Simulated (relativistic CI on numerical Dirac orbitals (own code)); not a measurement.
## Rg LXXXIV: computed level list

Computed by Dirac-Coulomb-Breit CI, separate exchange-only KLI orbitals for each configuration, model QED (radiative potential, 1s self-energy scaled to tabulated hydrogen-like ionisation energies up to Z = 110 and extrapolated), unscaled Slater integrals (own radial code, finite nucleus).

Configurations in the expansion (outside the closed core [Ne]): 3s2 3p6 3d10, 3s2 3p6 3d9 4s, 3s2 3p6 3d9 4p, 3s2 3p6 3d9 4d, 3s2 3p5 3d10 4s, 3s2 3p6 3d9 4f, 3s2 3p6 3d8 4s2, 3s2 3p5 3d10 4p, 3s2 3p6 3d8 4s 4p, 3s2 3p6 3d8 4s 4d, 3s2 3p6 3d9 5s, 3s2 3p6 3d8 4p2, 3s2 3p5 3d10 4d, 3s2 3p5 3d9 4s2, 3s2 3p6 3d9 5p, 3s2 3p5 3d10 4f, 3s2 3p6 3d8 4p 4d, 3s 3p6 3d10 4s, 3s2 3p6 3d9 5d, 3s2 3p5 3d9 4s 4p, 3s2 3p6 3d9 5f, 3s2 3p6 3d9 5g, 3s2 3p6 3d8 4d2, 3s2 3p5 3d9 4s 4d, 3s2 3p5 3d9 4p2, 3s2 3p4 3d10 4s2, 3s 3p6 3d10 4p, 3s2 3p6 3d9 6s, 3s 3p6 3d9 4s2, 3s2 3p5 3d10 5s, 3s2 3p6 3d9 6p, 3s2 3p5 3d9 4p 4d, 3s2 3p6 3d9 6d, 3s2 3p4 3d10 4s 4p, 3s2 3p5 3d10 5p, 3s 3p6 3d10 4d. Levels of other configurations are missing.

```csv
No.,Configuration,Term,J,E (Ry),%,Lifetime (s),jj configuration (%)
1,3s2 3p6 3d10,1S,0,0.000,100,,closed (100)
2,3s2 3p6 3d9 4s,3D,3,285.951,100,,3d5/2^5 4s (100)
3,3s2 3p6 3d9 4s,1D,2,286.242,59,9.37e-12,3d5/2^5 4s (100)
4,3s2 3p6 3d9 4p,3P°,2,300.795,49,8.31e-12,3d5/2^5 4p1/2 (100)
5,3s2 3p6 3d9 4p,3F°,3,300.894,45,8.26e-12,3d5/2^5 4p1/2 (100)
6,3s2 3p6 3d9 4s,3D,1,319.486,100,1.29e-09,3d3/2^3 3d5/2^6 4s (100)
7,3s2 3p6 3d9 4s,3D,2,319.631,59,1.11e-11,3d3/2^3 3d5/2^6 4s (100)
8,3s2 3p6 3d9 4p,3F°,2,334.235,75,8.32e-12,3d3/2^3 3d5/2^6 4p1/2 (100)
9,3s2 3p6 3d9 4p,3D°,1,334.800,50,1.23e-14,3d3/2^3 3d5/2^6 4p1/2 (100)
10,3s2 3p5 3d10 4s,3P°,2,368.216,71,2.09e-13,3p3/2^3 4s (71)
11,3s2 3p5 3d10 4s,1P°,1,368.416,42,3.34e-15,3p3/2^3 4s (64)
12,3s2 3p6 3d9 4p,3F°,4,369.915,100,4.17e-14,3d5/2^5 4p3/2 (100)
13,3s2 3p6 3d9 4p,3D°,3,370.605,71,4.08e-14,3d5/2^5 4p3/2 (100)
14,3s2 3p6 3d9 4p,1D°,2,371.063,33,3.23e-14,3d5/2^5 4p3/2 (71)
15,3s2 3p6 3d9 4p,1P°,1,371.535,39,2.62e-14,3d5/2^5 4p3/2 (64)
16,3s2 3p5 3d10 4p,3P,1,383.240,45,3.88e-13,3p3/2^3 4p1/2 (91)
17,3s2 3p5 3d10 4p,3D,2,383.820,48,1.30e-13,3p3/2^3 4p1/2 (96)
18,3s2 3p6 3d9 4d,3G,4,390.152,50,3.65e-14,3d5/2^5 4d3/2 (100)
19,3s2 3p6 3d9 4d,3P,1,390.479,45,2.69e-14,3d5/2^5 4d3/2 (91)
20,3s2 3p6 3d9 4d,3F,3,390.715,50,3.57e-14,3d5/2^5 4d3/2 (100)
21,3s2 3p6 3d9 4d,3D,2,390.733,48,3.08e-14,3d5/2^5 4d3/2 (96)
22,3s2 3p6 3d9 4d,1P,1,402.373,56,5.65e-13,3d5/2^5 4d5/2 (100)
23,3s2 3p6 3d9 4d,3G,5,402.563,100,5.28e-13,3d5/2^5 4d5/2 (100)
24,3s2 3p6 3d9 4p,3P°,0,403.124,100,4.21e-14,3d3/2^3 3d5/2^6 4p3/2 (100)
25,3s2 3p6 3d9 4d,3D,3,403.145,61,5.17e-13,3d5/2^5 4d5/2 (100)
26,3s2 3p6 3d9 4d,1D,2,403.334,48,3.86e-13,3d5/2^5 4d5/2 (100)
27,3s2 3p6 3d9 4d,3F,4,403.380,80,5.06e-13,3d5/2^5 4d5/2 (100)
28,3s2 3p6 3d9 4p,3F°,3,403.629,53,4.14e-14,3d3/2^3 3d5/2^6 4p3/2 (100)
29,3s2 3p6 3d9 4p,3P°,1,403.639,52,2.71e-14,3d3/2^3 3d5/2^6 4p3/2 (100)
30,3s2 3p6 3d9 4p,3D°,2,404.016,53,4.06e-14,3d3/2^3 3d5/2^6 4p3/2 (100)
31,3s2 3p6 3d9 4d,3P,0,407.013,60,2.98e-13,3d5/2^5 4d5/2 (96)
32,3s2 3p6 3d9 4f,3P°,0,422.005,100,7.99e-13,3d5/2^5 4f5/2 (100)
33,3s2 3p6 3d9 4f,3P°,1,422.529,63,7.61e-14,3d5/2^5 4f5/2 (97)
34,3s2 3p6 3d9 4f,3H°,5,422.809,52,7.67e-13,3d5/2^5 4f5/2 (100)
35,3s2 3p6 3d9 4f,3D°,2,423.147,53,7.52e-13,3d5/2^5 4f5/2 (100)
36,3s2 3p6 3d9 4f,3F°,3,423.519,54,7.43e-13,3d5/2^5 4f5/2 (99)
37,3s2 3p6 3d9 4d,3G,3,423.584,82,3.62e-14,3d3/2^3 3d5/2^6 4d3/2 (100)
38,3s2 3p6 3d9 4f,3G°,4,423.600,51,7.36e-13,3d5/2^5 4f5/2 (100)
39,3s2 3p6 3d9 4d,3D,1,423.610,55,3.69e-14,3d3/2^3 3d5/2^6 4d3/2 (100)
40,3s2 3p6 3d9 4d,3F,2,424.414,67,3.50e-14,3d3/2^3 3d5/2^6 4d3/2 (100)
41,3s2 3p6 3d9 4f,3H°,6,426.715,100,1.81e-12,3d5/2^5 4f7/2 (100)
42,3s2 3p6 3d9 4f,1D°,2,426.965,53,1.61e-12,3d5/2^5 4f7/2 (100)
43,3s2 3p6 3d9 4f,3F°,4,427.567,65,1.75e-12,3d5/2^5 4f7/2 (100)
44,3s2 3p6 3d9 4f,3G°,5,427.763,83,1.71e-12,3d5/2^5 4f7/2 (100)
45,3s2 3p6 3d9 4f,3D°,3,427.864,46,1.68e-12,3d5/2^5 4f7/2 (99)
46,3s2 3p6 3d9 4d,1S,0,427.978,59,3.20e-14,3d3/2^3 3d5/2^6 4d3/2 (95)
47,3s2 3p6 3d9 4f,1P°,1,430.573,48,4.76e-16,3d5/2^5 4f7/2 (96)
48,3s2 3p6 3d9 4d,3P,1,435.984,51,5.19e-13,3d3/2^3 3d5/2^6 4d5/2 (100)
49,3s2 3p6 3d9 4d,3G,4,436.300,50,5.21e-13,3d3/2^3 3d5/2^6 4d5/2 (100)
50,3s2 3p6 3d9 4d,3D,2,436.593,50,4.73e-13,3d3/2^3 3d5/2^6 4d5/2 (100)
51,3s2 3p6 3d9 4d,3F,3,436.817,50,5.04e-13,3d3/2^3 3d5/2^6 4d5/2 (100)
52,3s2 3p5 3d10 4p,3D,3,453.096,100,2.87e-14,3p3/2^3 4p3/2 (100)
53,3s2 3p5 3d10 4p,1P,1,453.133,55,2.96e-14,3p3/2^3 4p3/2 (100)
54,3s2 3p5 3d10 4p,3P,2,453.791,67,2.83e-14,3p3/2^3 4p3/2 (100)
55,3s2 3p6 3d9 4f,3H°,4,456.320,84,7.56e-13,3d3/2^3 3d5/2^6 4f5/2 (100)
56,3s2 3p5 3d10 4p,1S,0,456.590,64,2.83e-14,3p3/2^3 4p3/2 (98)
57,3s2 3p6 3d9 4f,3F°,2,456.703,53,7.48e-13,3d3/2^3 3d5/2^6 4f5/2 (100)
58,3s2 3p6 3d9 4f,3G°,3,457.356,69,7.24e-13,3d3/2^3 3d5/2^6 4f5/2 (100)
59,3s2 3p6 3d9 4f,1P°,1,459.282,51,4.24e-16,3d3/2^3 3d5/2^6 4f5/2 (99)
60,3s2 3p6 3d9 4f,3P°,2,460.273,51,1.73e-12,3d3/2^3 3d5/2^6 4f7/2 (100)
61,3s2 3p6 3d9 4f,3H°,5,460.628,47,1.75e-12,3d3/2^3 3d5/2^6 4f7/2 (100)
62,3s2 3p6 3d9 4f,3F°,3,461.093,42,1.71e-12,3d3/2^3 3d5/2^6 4f7/2 (100)
63,3s2 3p6 3d9 4f,3G°,4,461.253,46,1.71e-12,3d3/2^3 3d5/2^6 4f7/2 (100)
64,3s2 3p5 3d10 4d,3P°,0,472.923,100,2.80e-14,3p3/2^3 4d3/2 (100)
65,3s2 3p5 3d10 4d,3P°,1,473.464,56,8.28e-15,3p3/2^3 4d3/2 (100)
66,3s2 3p5 3d10 4d,3F°,3,473.484,53,2.61e-14,3p3/2^3 4d3/2 (100)
67,3s2 3p5 3d10 4d,3D°,2,473.947,54,2.62e-14,3p3/2^3 4d3/2 (100)
68,3s2 3p5 3d10 4d,3F°,4,485.930,100,7.96e-14,3p3/2^3 4d5/2 (100)
69,3s2 3p5 3d10 4d,1P°,1,486.220,61,1.18e-15,3p3/2^3 4d5/2 (100)
70,3s2 3p5 3d10 4d,1D°,2,486.239,47,8.30e-14,3p3/2^3 4d5/2 (100)
```

Energies count from the lowest computed level; ° marks odd parity; lifetimes are radiative, by E1, M1, E2, M2 decay to levels of this space only; some are left blank where a channel outside the calculation adds to the decay or the decay crosses a small, uncertain gap. Filled j subshells are mostly left out of the jj labels.

The mean weight of the leading LS term, summed over parents, in these 70 levels is 63 %, and that of the leading jj configuration (from the same eigenvectors) 97 %, so jj coupling describes them better and the LS labels are nominal.

At this charge energies of transitions that change n are usually good to better than 1 %, and those within a shell (Δn = 0) to a few per cent.

LS names give the leading component of a level, which can be under half, so a name can repeat, a term be missing and a line seem to break the LS rules.

Time and hardware: the run behind this took 4.8 s of wall time on one thread (processor not recorded).
